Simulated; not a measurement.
The numbers below are computed, except where a source is named.
Rb VIII, configuration [Ar] 3d10 4s2.

Code: a radial shooting solver on a logarithmic mesh with Libxc functionals. Model: Dirac Kohn-Sham, AM05, spin-unpolarised, spherical densities, point nucleus.

Energy parts (eV):
total: -80664.275
kinetic: 82954.300
electron-nucleus: -191527.826
Hartree: 30470.604
exchange-correlation: -2561.353

Orbitals (lengths in bohr, moments of r in powers of bohr; <r^-3> diverges for s and p1/2; r(max) is where P^2 peaks; r(90%) holds 90 % of the orbital's charge):
[
 {"orbital": "1s1/2", "occ.": "2", "eigenvalue (eV)": "-15120.66", "r(max)": "0.02631", "<r^-3>": "-", "r(90%)": "0.0722", "<r^2>": "0.002191"},
 {"orbital": "2s1/2", "occ.": "2", "eigenvalue (eV)": "-2116.476", "r(max)": "0.1498", "<r^-3>": "-", "r(90%)": "0.275", "<r^2>": "0.03729"},
 {"orbital": "2p1/2", "occ.": "2", "eigenvalue (eV)": "-1931.324", "r(max)": "0.1173", "<r^-3>": "-", "r(90%)": "0.249", "<r^2>": "0.02847"},
 {"orbital": "2p3/2", "occ.": "4", "eigenvalue (eV)": "-1870.612", "r(max)": "0.1207", "<r^-3>": "1565", "r(90%)": "0.255", "<r^2>": "0.02989"},
 {"orbital": "3s1/2", "occ.": "2", "eigenvalue (eV)": "-406.4224", "r(max)": "0.4510", "<r^-3>": "-", "r(90%)": "0.756", "<r^2>": "0.2980"},
 {"orbital": "3p1/2", "occ.": "2", "eigenvalue (eV)": "-339.9375", "r(max)": "0.4400", "<r^-3>": "-", "r(90%)": "0.775", "<r^2>": "0.3032"},
 {"orbital": "3p3/2", "occ.": "4", "eigenvalue (eV)": "-330.7223", "r(max)": "0.4489", "<r^-3>": "239.9", "r(90%)": "0.790", "<r^2>": "0.3153"},
 {"orbital": "3d3/2", "occ.": "4", "eigenvalue (eV)": "-213.9725", "r(max)": "0.3892", "<r^-3>": "32.40", "r(90%)": "0.835", "<r^2>": "0.3228"},
 {"orbital": "3d5/2", "occ.": "6", "eigenvalue (eV)": "-212.3863", "r(max)": "0.3919", "<r^-3>": "31.23", "r(90%)": "0.841", "<r^2>": "0.3271"},
 {"orbital": "4s1/2", "occ.": "2", "eigenvalue (eV)": "-125.4686", "r(max)": "1.175", "<r^-3>": "-", "r(90%)": "1.83", "<r^2>": "1.823"}
]

The highest occupied level is 4s1/2 at -125.47 eV. For comparison, the ionisation energy in NIST's Atomic Spectra Database is 132.8 eV (semi-empirical). In exact Kohn-Sham theory the highest level is minus the ionisation energy, but local and semilocal functionals leave it too shallow, through self-interaction and a potential that decays too fast; potentials with the right tail come closer. The density falls to 0.001 e/bohr^3 at r = 2.46 bohr.

The run behind this took 0.13 s of wall time on one thread (processor not recorded).
